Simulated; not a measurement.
`[SiH3][O][ZnH]` + `O[SiH2]F` → `F[SiH2][O][ZnH]` + silanol at 600 K and 1 bar (ligand exchange at a Zn–O bond).

Computed with an electronic-structure code on PBE0-D4/def2-TZVP structures; ΔE is electronic, products minus reactants. CBS: MP2 limit from def2 TZ/QZ plus the TZ coupled-cluster correction, frozen cores. Scalar relativity is left out up to krypton. Each species was taken in one conformer, which may not be the lowest.

```json
{"species": "`[SiH3][O][ZnH]`", "CCSD(T)/CBS energy (Eh)": "-2145.08513", "H − E (kJ/mol)": "139.5", "S (J/(mol·K))": "398.4"}
{"species": "`O[SiH2]F`", "CCSD(T)/CBS energy (Eh)": "-465.96250", "H − E (kJ/mol)": "127.7", "S (J/(mol·K))": "331.5"}
{"species": "`F[SiH2][O][ZnH]`", "CCSD(T)/CBS energy (Eh)": "-2244.35972", "H − E (kJ/mol)": "131.5", "S (J/(mol·K))": "413.6"}
{"species": "`O[SiH3]`", "CCSD(T)/CBS energy (Eh)": "-366.69042", "H − E (kJ/mol)": "135.7", "S (J/(mol·K))": "307.9"}
```

H − E and S are ideal-gas, rigid-rotor, harmonic terms from PBE0-D4/def2-TZVP, for one conformer and one mirror image of each species. 1 Eh = 2625.50 kJ/mol, R = 8.31446 J/(mol·K).

Problem. By hand: ΔE, ΔH, ΔS and ΔG.

Solution. ΔE = (-2244.35972) + (-366.69042) − (-2145.08513) − (-465.96250) = -0.00251 Eh = -6.6 kJ/mol. Δ(H − E) = 131.5 + 135.7 − 139.5 − 127.7 = 0.0, so ΔH = -6.6 kJ/mol. ΔS = 413.6 + 307.9 − 398.4 − 331.5 = -8.4 J/(mol·K). ΔG = -6.6 − 600 × (-8.4)/1000 = -1.6 kJ/mol.

Problem. By hand: the equilibrium constant, and the temperature at which ΔG would vanish if ΔH and ΔS stayed fixed.

Solution. log₁₀ K = −ΔG/(RT ln 10) = 0.1. ΔG = 0 at ΔH/ΔS = 786 K, though so small a ΔH makes that figure unsure.

TΔS isn't small against ΔH here. The sign of ΔG lies within the doubt. A doubt of 5 kJ/mol in ΔE shifts log₁₀ K by 0.4 here. Other conformers and mirror images would add mixing entropy, several J/(mol·K) or more a flexible species. Modes under 60 cm⁻¹, often nearly free rotors, make the harmonic entropy too high. These are equilibria of isolated gas molecules and say nothing of rates. Largest T1 diagnostic: 0.016 (customary marks: 0.02 for closed shells, 0.045 for open ones).

Wall times of runs on species here (6 to 7 atoms): PBE0-D4/def2-TZVP relaxation (4 runs), 6 to 41 s each; PBE0-D4/def2-TZVP vibrational analysis (4 runs), 22 to 86 s each. They ran on 2 to 4 threads of AMD EPYC 9B14 (where recorded). Some hosts were shared with other jobs. The program was a development build.
